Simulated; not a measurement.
Question: Calculated with a radial shooting solver on a logarithmic mesh with Libxc functionals: non-relativistic Kohn-Sham, LDA (Slater exchange, Perdew-Wang correlation), spin-unpolarised, spherical densities, point nucleus. Response by self-consistent Sternheimer equations with the Hartree and adiabatic LDA kernel. For heavy and open-shell atoms this level of theory can miss by tens of per cent. Estimate the static dipole polarisabilities of Pa3+ ([Rn] 5f2) and Os3+ ([Xe] 4f14 5d5) and the C6 coefficients of the three pairs.

Answer: alpha = 10.40 and 6.576 bohr^3; C6 = 80.73 (Pa3+-Pa3+), 54.35 (Pa3+-Os3+), 36.78 (Os3+-Os3+) hartree bohr^6.

Cost: of two timed runs behind this, the shorter took 1.3 s of wall time and the longer 1.9 s, on one thread (processor not recorded).
